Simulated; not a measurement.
Born–Oppenheimer molecular dynamics of CH$_{9}$NSn (12 atoms, charge 0, multiplicity 1). It starts at the highest image of a converged band. Of that band: Neighbouring images differ by up to 1.4 eV, so the band resolves the path poorly. A vibrational analysis at the climbing image gives one clearly imaginary mode, 1459i cm⁻¹: a first-order saddle point.

These are results of an electronic-structure code, RKS B3LYP-D4/def2-SVP, not measurements.

* ensemble: NVE (velocity Verlet)
* time step: 0.5 fs
* steps asked: 200
* starting velocities drawn for: 100 K
* seed: 2323

First frame:

```xyz
12
Properties=species:S:1:pos:R:3
Sn -1.471 0.554 -0.368
H -0.213 1.839 1.040
H -1.833 -0.918 -1.241
H -2.800 0.834 0.678
H -1.111 1.740 -1.549
H 0.308 0.880 1.019
N 0.344 -0.309 0.601
C 1.445 -0.821 -0.214
H 0.092 -0.964 1.349
H 1.790 -0.025 -0.894
H 1.149 -1.688 -0.832
H 2.301 -1.123 0.411
```

(1) How far do the bonds stretch over the last three quarters of this one trajectory? (Pairs bonded in most of those frames.)

Answers

(1) 
```tsv
bond	mean (Å)	spread (Å)	shortest	longest
Sn1–H3	1.741	0.040	1.68	1.81
Sn1–H4	1.723	0.023	1.68	1.76
Sn1–H5	1.722	0.022	1.69	1.76
Sn1–N7	2.050	0.063	1.96	2.19
H2–H6	0.762	0.017	0.74	0.79
N7–C8	1.457	0.039	1.38	1.51
N7–H9	1.018	0.012	1.00	1.04
C8–H10	1.104	0.004	1.10	1.11
C8–H11	1.111	0.005	1.10	1.12
C8–H12	1.107	0.010	1.09	1.12
```

Mean temperature of the second half: 798 K. The conserved energy stayed within 0.054 meV per atom of its start (net change 0.03 meV per atom), so the integration is sound. The system heated up, since it started high on the potential surface and ran downhill. A run of 0.1 ps of so small a system gives no equilibrium averages. The orbitals stay closed-shell, which can raise the energy where a bond breaks towards radicals; this wasn't checked here.

Time of the run: 8.9 min on 2 threads of Arm Neoverse V1 (shared host), peak memory 0.21 GiB.
